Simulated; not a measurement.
Sb+, 50 electrons, occupied as [Kr] 4d10 5s2 5p2.

All-electron calculation, scalar-relativistic Kohn-Sham, PBEsol, spin-polarised, spherical densities, finite nucleus; open shells are filled with parallel spins first (spin-orbit coupling, left out, can overturn this in heavy ions); Fermi nuclear charge, rms radius 4.6519 fm. Program: a radial shooting solver on a logarithmic mesh with Libxc functionals.

Energy parts (Ry):
part                        energy
total                 -12956.34263
kinetic                13549.18752
electron-nucleus      -31310.56673
Hartree                 5139.13785
exchange-correlation    -334.10126

Orbitals (lengths in bohr, moments of r in powers of bohr; r(90%) holds 90 % of the orbital's charge):
1s up: occ. 1; eigenvalue (Ry) -2226.761; r(90%) 0.0511; <r^4> 3.129e-06
1s down: occ. 1; eigenvalue (Ry) -2226.757; r(90%) 0.0511; <r^4> 3.129e-06
2s up: occ. 1; eigenvalue (Ry) -339.3990; r(90%) 0.190; <r^4> 0.0005405
2s down: occ. 1; eigenvalue (Ry) -339.3976; r(90%) 0.190; <r^4> 0.0005405
2p up: occ. 3; eigenvalue (Ry) -304.8253; r(90%) 0.174; <r^4> 0.0003892
2p down: occ. 3; eigenvalue (Ry) -304.8225; r(90%) 0.174; <r^4> 0.0003892
3s up: occ. 1; eigenvalue (Ry) -67.02227; r(90%) 0.486; <r^4> 0.02383
3s down: occ. 1; eigenvalue (Ry) -67.01914; r(90%) 0.486; <r^4> 0.02383
3p up: occ. 3; eigenvalue (Ry) -55.75148; r(90%) 0.494; <r^4> 0.02514
3p down: occ. 3; eigenvalue (Ry) -55.74794; r(90%) 0.494; <r^4> 0.02514
3d up: occ. 5; eigenvalue (Ry) -38.53524; r(90%) 0.481; <r^4> 0.02254
3d down: occ. 5; eigenvalue (Ry) -38.53197; r(90%) 0.481; <r^4> 0.02253
4s up: occ. 1; eigenvalue (Ry) -11.54596; r(90%) 1.14; <r^4> 0.7437
4s down: occ. 1; eigenvalue (Ry) -11.53897; r(90%) 1.14; <r^4> 0.7423
4p up: occ. 3; eigenvalue (Ry) -8.09321; r(90%) 1.25; <r^4> 1.065
4p down: occ. 3; eigenvalue (Ry) -8.08555; r(90%) 1.25; <r^4> 1.059
4d up: occ. 5; eigenvalue (Ry) -3.08458; r(90%) 1.60; <r^4> 2.861
4d down: occ. 5; eigenvalue (Ry) -3.06802; r(90%) 1.58; <r^4> 2.748
5s up: occ. 1; eigenvalue (Ry) -1.56511; r(90%) 3.15; <r^4> 42.38
5s down: occ. 1; eigenvalue (Ry) -1.45432; r(90%) 3.14; <r^4> 41.84
5p up: occ. 2; eigenvalue (Ry) -0.93028; r(90%) 3.91; <r^4> 100.1
5p down: occ. 0; eigenvalue (Ry) -0.80991; r(90%) 3.99; <r^4> 108.2

The highest occupied level is 5p up at -12.657 eV. Spin moment in Bohr magnetons: 2. The spin density at the nucleus is -2.294 e/bohr^3 (1s -0.202, 2s 0.061, 3s 0.020, 4s 0.101, 5s -2.274).

The run behind this needed 0.25 s of wall time on one thread (processor not recorded).
